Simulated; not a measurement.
A set of 12 reactions (group exchange), with CCSD(T)/CBS values in kJ/mol:

```csv
reaction,ΔE
`C[O][GeH2][CH3]` + `BO[SiH](O)F` → `CBO[SiH](O)F` + `C[O][GeH3]`,-16.3
`C[CH2][Ge][F]` + `[GaH2][SeH]` → `C[CH2][GaH][SeH]` + `[F][GeH]`,10.9
`[SiH3]B(Cl)[SeH]` + `OCF` → `OC(F)B([SiH3])Cl` + H₂Se,98.6
`C#CCC[SiH3]` + `CO[SiH2][AlH2]` → `[AlH2][SiH2]O[SiH3]` + `C#CCCC`,-168.6
`BC([SiH3])C#C` + `[CH2]1[NH][AlH]1` → `[BH2][Al]1[CH2][NH]1` + `C#CC[SiH3]`,41.4
`CCCCCCC` + `CCS` → `CCCCCCCS` + `CC`,2.0
`[F][Ga]([Cl])[GeH3]` + `C=NCF` → `C=N[CH](F)[GeH3]` + `[F][GaH][Cl]`,91.2
`[SiH3]C1=CO[SiH2]1` + `O[SiH2]S` → `O[SiH]([SiH3])S` + `C1=C[SiH2]O1`,29.5
`C#CO[SiH3]` + `N=CBO` → `N=C([SiH3])BO` + `C#CO`,112.5
`[Br][GaH][Br]` + `O=C(O)O[SiH3]` → `[SiH3][O][Ga]([Br])[Br]` + `O=CO`,-72.5
`NB(O)[TeH]` + `CC(F)S` → `NB(F)[TeH]` + `CC(O)S`,-13.7
`O[SiH2][SiH2]O` + `N=C(N)[SeH]` → `O[SiH2][SiH2][SeH]` + `N=C(N)O`,3.7
```

Computed with an electronic-structure code on PBE0-D4/def2-TZVP structures; ΔE is electronic, products minus reactants. CBS: MP2 limit from def2 TZ/QZ plus the TZ coupled-cluster correction, frozen cores. This one scheme is used for every species. Functionals use def2-TZVPP. B3LYP here is the variant with VWN-RPA as its local correlation; programs differ in this. def2 core potentials past Kr. For Br, Ga, Ge, Se, Te outer-core shells are correlated without core-valence functions, which leaves a few kJ/mol of doubt a bond. Scalar relativity is left out up to krypton. Each species was taken in one conformer, which may not be the lowest.

Q: Give the mean, mean absolute and largest difference (level minus CCSD(T)/CBS, kJ/mol) for: PBE-D4, r2SCAN-D4, B3LYP-D4, ωB97M-V, PBE, r2SCAN, PBE0, HF/def2-TZVPP, SCS-MP2/def2-TZVPP, CCSD/def2-TZVPP, CCSD(T)/def2-TZVPP, MP2/def2-QZVPP, SCS-MP2/def2-QZVPP, CCSD/CBS(def2). (Estimate.)

A: Computed: 
| level | mean | mean absolute | largest |
| --- | --- | --- | --- |
| PBE-D4 | -0.7 | 8.1 | 19.6 |
| r2SCAN-D4 | 0.6 | 4.4 | 14.2 |
| B3LYP-D4 | 0.2 | 3.1 | -6.6 |
| ωB97M-V | 0.5 | 4.7 | 14.7 |
| PBE | 0.0 | 8.9 | 19.2 |
| r2SCAN | 0.9 | 4.6 | 14.9 |
| PBE0 | 0.2 | 7.7 | 20.1 |
| HF/def2-TZVPP | 0.5 | 8.6 | 16.1 |
| SCS-MP2/def2-TZVPP | 1.2 | 4.1 | 9.7 |
| CCSD/def2-TZVPP | -0.7 | 1.4 | -4.9 |
| CCSD(T)/def2-TZVPP | -0.5 | 1.2 | -2.5 |
| MP2/def2-QZVPP | 1.9 | 5.0 | 9.4 |
| SCS-MP2/def2-QZVPP | 1.3 | 4.4 | 9.3 |
| CCSD/CBS(def2) | -0.2 | 1.4 | -3.0 |

The largest T1 diagnostic in the set is 0.016, for `O=CO` (customary mark 0.02).

CCSD(T)/CBS is a level of theory with its own doubt, and the functionals carry their triple-zeta basis error, so these figures describe this set and don't rank the functionals.

Wall times of runs on species here (3 to 24 atoms): PBE-D4/def2-TZVPP single point (48 runs), 0.5 to 7 s each on 2 to 4 threads, plus one NVIDIA H100 GPU for 2 of the runs; r2SCAN-D4/def2-TZVPP single point (48 runs), 1 to 13 s each on 2 to 4 threads, plus one NVIDIA H100 GPU for 2 of the runs; PBE0-D4/def2-TZVP relaxation (48 runs), 2.7 s to 2.3 min each on 2 to 4 threads, plus one NVIDIA H100 GPU for 3 of the runs; PBE0-D4/def2-TZVP vibrational analysis (36 runs), 4.5 s to 4.3 min each on 2 to 4 threads, plus one NVIDIA H100 GPU for one of the runs. They ran on various AMD EPYC, Arm Neoverse and Intel Xeon processors (where recorded). Some hosts and some GPUs were shared, so the times are rough. The program was a development build.
